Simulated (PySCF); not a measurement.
C₂HCl₂, SMILES Cl[C]=CCl (connectivity only; charge and spin as stated), charge +1, multiplicity 1.

Coordinates come from a B3LYP-D3(BJ)/def2-SVP optimisation. The multiplicity is an assumed one; other spin states were not compared. The isomer is the one that the SMILES or the coordinates give; other isomers of the formula were not compared.

Calculation: TDDFT-CAM-B3LYP/def2-SVPD run with PySCF.

Vertical excitations. Isolated molecule, no solvent. State labels are in the subgroup Cs.

```csv
state,symmetry,energy (eV),λ (nm),f,main pairs
S1,A",1.70,730,0.000,HOMO→LUMO 96 %
S2,A',3.71,334,0.005,HOMO−1→LUMO 99 %
S3,A",4.83,257,0.000,HOMO−2→LUMO 95 %
S4,A',6.20,200,0.044,"HOMO→LUMO+1 69 %, HOMO−3→LUMO 27 %"
S5,A",6.57,189,0.000,HOMO−4→LUMO 97 %
S6,A",6.64,187,0.000,HOMO−1→LUMO+1 98 %
S7,A",6.99,177,0.001,HOMO→LUMO+2 93 %
S8,A',7.34,169,0.553,"HOMO−3→LUMO 62 %, HOMO→LUMO+1 19 %, HOMO−2→LUMO+1 10 %"
S9,A",8.19,151,0.002,"HOMO→LUMO+3 66 %, HOMO→LUMO+4 18 %"
S10,A',8.45,147,0.003,"HOMO−1→LUMO+2 62 %, HOMO−1→LUMO+4 13 %, HOMO−1→LUMO+3 11 %"
T1,A",1.21,1024,0,HOMO→LUMO 94 %
T2,A',3.34,371,0,HOMO−1→LUMO 98 %
T3,A',4.22,294,0,HOMO→LUMO+1 90 %
T4,A",4.55,272,0,HOMO−2→LUMO 93 %
```
Triplets are in the Tamm–Dancoff approximation, which puts them higher than full response would, so one can lie above its singlet here.
